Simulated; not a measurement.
Mc I, 115 electrons, occupied as [Rn] 5f14 6d8.5 7s2 7p4.5 (fractional occupations, a model configuration). Calculated with a radial shooting solver on a logarithmic mesh with Libxc functionals: Dirac Kohn-Sham, PBE, spin-unpolarised, spherical densities, finite nucleus; open shells fill j = l - 1/2 first; Fermi nuclear charge, rms radius 6.1 fm (estimated from 0.836 A^(1/3) + 0.57 fm).

Radial electron density D(r) = 4 pi r^2 rho(r):

r (bohr)   D(r) (e/bohr)
0.0008349          74.76
0.00115            100.5
0.001583           130.6
0.00218            163.0
0.003027           193.4
0.004168           213.1
0.00574            215.9
0.007969           200.7
0.01097            181.4
0.01511            181.8
0.02081            210.7
0.02889            234.3
0.03979            213.4
0.05479            196.7
0.07606            233.5
0.1047             218.6
0.1442             168.7
0.1986             189.3
0.2758             132.8
0.3798             79.60
0.523              77.78
0.726              47.36
0.9998             25.73
1.377              13.99
1.896              6.956
2.632              2.993
3.625              1.085
4.992             0.2876
6.929            0.04245
9.543           0.002778

D(r) has 5 maxima, at r = 0.00513, 0.0291, 0.0858, 0.202, 0.464 bohr, and minima at 0.0129, 0.0514, 0.148, 0.395 bohr, inside which lie 2.30, 10.45, 30.38, 63.79 electrons.

Run time: the calculation behind this needed 0.21 s of wall time on one thread (processor not recorded).
